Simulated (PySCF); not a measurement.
A calculated (r2SCAN, PySCF 2.14, cc-pVDZ-X2C, scalar relativity by spin-free X2C-1e) atom or ion has these occupied shells.

```json
{"shell": "1s β", "electrons": "1", "orbital energy (eV)": "-149087.9", "rms radius, mean of both spins (bohr)": "0.0129"}
{"shell": "1s α", "electrons": "1", "orbital energy (eV)": "-149087.9", "rms radius, mean of both spins (bohr)": "0.0129"}
{"shell": "2s α", "electrons": "1", "orbital energy (eV)": "-29080.5", "rms radius, mean of both spins (bohr)": "0.0525"}
{"shell": "2s β", "electrons": "1", "orbital energy (eV)": "-29080.5", "rms radius, mean of both spins (bohr)": "0.0525"}
{"shell": "2p α", "electrons": "3", "orbital energy (eV)": "-23463.0", "rms radius, mean of both spins (bohr)": "0.0510"}
{"shell": "2p β", "electrons": "3", "orbital energy (eV)": "-23462.9", "rms radius, mean of both spins (bohr)": "0.0510"}
{"shell": "3s α", "electrons": "1", "orbital energy (eV)": "-7608.3", "rms radius, mean of both spins (bohr)": "0.135"}
{"shell": "3s β", "electrons": "1", "orbital energy (eV)": "-7608.1", "rms radius, mean of both spins (bohr)": "0.135"}
{"shell": "3p α", "electrons": "3", "orbital energy (eV)": "-6072.9", "rms radius, mean of both spins (bohr)": "0.142"}
{"shell": "3p β", "electrons": "3", "orbital energy (eV)": "-6072.6", "rms radius, mean of both spins (bohr)": "0.142"}
{"shell": "3d α", "electrons": "5", "orbital energy (eV)": "-4823.5", "rms radius, mean of both spins (bohr)": "0.131"}
{"shell": "3d β", "electrons": "5", "orbital energy (eV)": "-4823.3", "rms radius, mean of both spins (bohr)": "0.131"}
{"shell": "4s α", "electrons": "1", "orbital energy (eV)": "-2071.5", "rms radius, mean of both spins (bohr)": "0.287"}
{"shell": "4s β", "electrons": "1", "orbital energy (eV)": "-2071.3", "rms radius, mean of both spins (bohr)": "0.287"}
{"shell": "4p α", "electrons": "3", "orbital energy (eV)": "-1567.0", "rms radius, mean of both spins (bohr)": "0.313"}
{"shell": "4p β", "electrons": "3", "orbital energy (eV)": "-1567.0", "rms radius, mean of both spins (bohr)": "0.313"}
{"shell": "4d α", "electrons": "5", "orbital energy (eV)": "-1094.8", "rms radius, mean of both spins (bohr)": "0.328"}
{"shell": "4d β", "electrons": "5", "orbital energy (eV)": "-1094.7", "rms radius, mean of both spins (bohr)": "0.328"}
{"shell": "4f α", "electrons": "7", "orbital energy (eV)": "-641.90", "rms radius, mean of both spins (bohr)": "0.317"}
{"shell": "4f β", "electrons": "7", "orbital energy (eV)": "-641.70", "rms radius, mean of both spins (bohr)": "0.317"}
{"shell": "5s α", "electrons": "1", "orbital energy (eV)": "-495.14", "rms radius, mean of both spins (bohr)": "0.580"}
{"shell": "5s β", "electrons": "1", "orbital energy (eV)": "-494.43", "rms radius, mean of both spins (bohr)": "0.580"}
{"shell": "5p α", "electrons": "3", "orbital energy (eV)": "-332.19", "rms radius, mean of both spins (bohr)": "0.656"}
{"shell": "5p β", "electrons": "3", "orbital energy (eV)": "-331.27", "rms radius, mean of both spins (bohr)": "0.656"}
{"shell": "5d α", "electrons": "5", "orbital energy (eV)": "-170.00", "rms radius, mean of both spins (bohr)": "0.764"}
{"shell": "5d β", "electrons": "5", "orbital energy (eV)": "-168.96", "rms radius, mean of both spins (bohr)": "0.764"}
{"shell": "6s α", "electrons": "1", "orbital energy (eV)": "-84.011", "rms radius, mean of both spins (bohr)": "1.28"}
{"shell": "6s β", "electrons": "1", "orbital energy (eV)": "-83.135", "rms radius, mean of both spins (bohr)": "1.28"}
{"shell": "6p α", "electrons": "3", "orbital energy (eV)": "-45.608", "rms radius, mean of both spins (bohr)": "1.60"}
{"shell": "6p β", "electrons": "3", "orbital energy (eV)": "-44.719", "rms radius, mean of both spins (bohr)": "1.60"}
{"shell": "5f α", "electrons": "7", "orbital energy (eV)": "-26.132", "rms radius, mean of both spins (bohr)": "1.12"}
{"shell": "5f β", "electrons": "6", "orbital energy (eV)": "-25.342", "rms radius, mean of both spins (bohr)": "1.12"}
{"shell": "6d α", "electrons": "1", "orbital energy (eV)": "-15.628", "rms radius, mean of both spins (bohr)": "2.64"}
```

Task: Name the element and its charge.

Result: No²⁺ (nobelium, charge +2), in [Rn] 5f13 6d1, one real determinant (an excited configuration).
